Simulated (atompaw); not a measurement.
**How hard is this manganese PAW (atompaw) potential?**

atompaw 4.2.0.5 input, output lines left out:

```
Mn 25
GGA-PBE scalarrelativistic loggrid 1500 logderivrange -6 5 276
4 4 3 0 0 0
4 1 0
3 2 5
0 0 0
c
c
c
v
c
v
v
v
2
2.20 1.60 1.80 1.45
y
0.6
n
n
y
3.8
n
custom polynom2 7 10 vanderbiltortho sinc
3 0 vpsmatchnc
2.20
2.20
1.50
2.20
2.10
2.10
```

The pseudo-atom Hamiltonian at the reference potential is diagonalised in spherical Bessel functions j_l(qr) that vanish at 20 bohr, with q² up to the cutoff. All-electron valence levels (Ry): 4s -0.3754, 3p -4.0125, 4p -0.1007, 3d -0.4977.

How do the lowest levels (Ry) of each channel move with the cutoff, and are there ghosts?

```tsv
cutoff (Ry)	s #1	s #2	p #1	p #2	p #3	d #1	d #2	f #1	f #2	Σ f·Δε (mRy)
8	-5.3510	-0.3746	-0.1019	0.0463	0.1610	0.0567	0.1412	0.1097	0.2318	26237.0
21	-15.3268	-0.3754	-4.0002	-0.1007	0.0464	-0.4971	0.0578	0.1097	0.2318	76.7
45	-15.9191	-0.3754	-4.0114	-0.1007	0.0464	-0.4976	0.0578	0.1097	0.2318	6.7
90	-15.9475	-0.3754	-4.0118	-0.1007	0.0464	-0.4976	0.0578	0.1097	0.2318	4.3
160	-15.9476	-0.3754	-4.0122	-0.1007	0.0464	-0.4977	0.0578	0.1097	0.2318	1.6
300	-15.9476	-0.3754	-4.0125	-0.1007	0.0464	-0.4977	0.0578	0.1097	0.2318	0.2
400	-15.9476	-0.3754	-4.0125	-0.1007	0.0464	-0.4977	0.0578	0.1097	0.2318	0.0
```

Result: ghost state, extra bound levels that the all-electron valence spectrum of the same l lacks: s at -217.0 eV (a true bound ghost makes a file unfit for plane-wave use); 10 mRy is reached at 35 Ry and 1 mRy at 230 Ry.

Run time: the atompaw run behind this took 5.1 s on one thread (processor not recorded).
